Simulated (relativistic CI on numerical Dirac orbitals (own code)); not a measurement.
Calculated at this level of theory: Dirac-Coulomb-Breit CI, KLI orbitals optimised for each configuration, model QED, unscaled Slater integrals (own radial code, finite nucleus).

Configuration list (outside the closed core [Kr] 4d10 4f14): 5s2 5p6 5d10 5f, 5s2 5p6 5d10 6s, 5s2 5p6 5d10 6p, 5s2 5p6 5d10 5g, 5s2 5p6 5d9 5f2, 5s2 5p6 5d10 6d, 5s2 5p6 5d9 5f 6s, 5s2 5p6 5d9 5f 5g, 5s2 5p5 5d10 5f2, 5s2 5p6 5d10 7s, 5s2 5p6 5d10 6f, 5s2 5p6 5d9 5f 6p, 5s2 5p6 5d10 7p, 5s2 5p6 5d10 6g, 5s2 5p5 5d10 5f 5g, 5s2 5p6 5d10 7d, 5s 5p6 5d10 5f2, 5s2 5p6 5d10 8s, 5s2 5p5 5d10 5f 6s, 5s2 5p6 5d10 8p. Double excitations out of closed p, d and f shells are left out; levels of such configurations are missing from the list, as are those of other unlisted configurations, and high levels can miss mixing partners.

At this charge transitions that keep the count of f electrons are usually good to a few per cent. Terms inside the open d or f shell come out 10 to 20 % too wide with unscaled integrals. Levels that differ in their count of f electrons can be misplaced by several ten thousand cm⁻¹, since the correlation energy of f electrons is missing or only estimated; rates across such gaps can be off by orders of magnitude.

Outline of the computed level scheme of Bh XXIX. Lowest level of each configuration: 5s2 5p6 5d10 5f 2F°_5/2 at 0.000 eV; 5s2 5p6 5d10 6s 2S_1/2 at 9.279 eV; 5s2 5p6 5d10 6p 2P°_1/2 at 54.627 eV; 5s2 5p6 5d9 5f2 4F_3/2 at 174.473 eV; 5s2 5p6 5d10 5g 2G_7/2 at 182.167 eV; 5s2 5p6 5d9 5f 6s 4P°_1/2 at 183.862 eV; 5s2 5p6 5d10 6d 2D_3/2 at 184.162 eV.

Some strong electric-dipole decays among the lowest 45 levels: 5s2 5p6 5d10 6d 2D_3/2 → 5s2 5p6 5d10 6p 2P°_1/2 (3.9e+11 s⁻¹); 5s2 5p6 5d10 6d 2D_3/2 → 5s2 5p6 5d10 5f 2F°_5/2 (3.6e+11 s⁻¹); 5s2 5p6 5d10 6p 2P°_3/2 → 5s2 5p6 5d10 6s 2S_1/2 (1.9e+11 s⁻¹); 5s2 5p6 5d10 5g 2G_9/2 → 5s2 5p6 5d10 5f 2F°_7/2 (1.6e+10 s⁻¹); 5s2 5p6 5d10 6d 2D_3/2 → 5s2 5p6 5d10 6p 2P°_3/2 (1.6e+10 s⁻¹); 5s2 5p6 5d10 6p 2P°_1/2 → 5s2 5p6 5d10 6s 2S_1/2 (1.5e+10 s⁻¹); 5s2 5p6 5d9 5f2 4P_3/2 → 5s2 5p6 5d10 5f 2F°_5/2 (6.1e+09 s⁻¹); 5s2 5p6 5d9 5f2 4D_5/2 → 5s2 5p6 5d10 5f 2F°_5/2 (6.0e+09 s⁻¹).

LS names give the leading component of a level, which can be under half, so a name can repeat, a term be missing and a line seem to break the LS rules.

Timing: the calculation behind this took 1.7 s of wall time on one thread of Intel Xeon 6975P-C (Granite Rapids). The host was shared, so the time is rough.
